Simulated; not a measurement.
An input meant for (NaF)2 ring (Na₂F₂) (charge 0, singlet).

```yaml
crystal:
  periodic: [false, false, false]
  atoms:
    - {symbol: Na, position_ang: [-0.112085, -1.162749, 0.495566]}
    - {symbol: F, position_ang: [-1.028697, 0.458697, 1.001972]}
    - {symbol: Na, position_ang: [0.065340, 1.334527, -0.525592]}
    - {symbol: F, position_ang: [1.273325, -0.344588, -1.074628]}
basis:
  gaussian: {orbitals: def2-TZVP}
hamiltonian: {xc: {name: r2SCAN50}, dispersion: d4}
scf: {omitted_lower_state_checks: [starts]}
relax: {f_tol: 0.001, max_steps: 3}
output: {forces: true}
```

```sh
$ dft run in.yaml --threads 4 --pin off --events-out ev --progress --plain --max-ram 3916MiB
```

It prints (some lines left out):

```
Functional definition: r2SCAN50
938 factors; their error is unknown
mean field evaluation 1: about -14260.9506 eV, gradient 6.1e1 eV
mean field evaluation 2: about -14257.3534 eV, gradient 8.3e1 eV
mean field evaluation 4: about -14266.7697 eV, gradient 1.5e0 eV
mean field evaluation 8: about -14266.9385 eV, gradient 2.1e-2 eV
mean field -14266.93848104 eV, -524.3003187002 hartree, gradient 1.6e-5 eV, S^2 0.000000; 0 other end points of the search recorded, 0 dependent functions left out
reference -14266.93851071 eV, -524.3003197905 hartree; 20, 20 occupied and 106, 106 virtual orbitals, 938 factors
relax step   1: F+E_penalty+E_count = -14266.95081378 eV  Δ(F+E_penalty+E_count) = +0.000e0 eV  max|allowed force component| = 9.256e-1 eV/Å  Δτ_max = 0.0000 Å  (23 SCF iters, accepted)
938 factors; their error is unknown
mean field evaluation 16: about -14266.9199 eV, gradient 3.1e-2 eV
mean field -14267.08615507 eV, -524.3057456204 hartree, gradient 1.2e-5 eV, S^2 0.000000; 0 other end points of the search recorded, 0 dependent functions left out
reference -14267.08618510 eV, -524.3057467241 hartree; 20, 20 occupied and 106, 106 virtual orbitals, 938 factors
relax step   2: F+E_penalty+E_count = -14267.09862190 eV  Δ(F+E_penalty+E_count) = -1.478e-1 eV  max|allowed force component| = 5.581e-1 eV/Å  Δτ_max = 0.1123 Å  (29 SCF iters, accepted)
938 factors; their error is unknown
mean field -14267.12786313 eV, -524.3072783633 hartree, gradient 1.7e-5 eV, S^2 0.000000; 0 other end points of the search recorded, 0 dependent functions left out
reference -14267.12789310 eV, -524.3072794648 hartree; 20, 20 occupied and 106, 106 virtual orbitals, 938 factors
relax step   3: F+E_penalty+E_count = -14267.14036859 eV  Δ(F+E_penalty+E_count) = -4.175e-2 eV  max|allowed force component| = 1.550e-1 eV/Å  Δτ_max = 0.1096 Å  (27 SCF iters, accepted)
Error: geometry relaxation did not converge after 3 steps: max|allowed force component| = 1.55e-1 eV/Å (threshold 1.0e-3). Raise `relax.max_steps` over both its present limit and 3, loosen `relax.f_tol`, or start from a geometry closer to equilibrium. Where this run's directory can be resumed (`checkpoint.write`), a resume goes on for up to `relax.max_steps` more
```

Something in this input is off. What?

The relaxation is allowed too few steps for its threshold. The SCF steps converged, but the relaxation ran out of steps.

The run behind this (4 atoms in its input) lasted 5.5 s of wall time on 4 threads of Arm Neoverse V2. The host was shared, and the program was a development build.
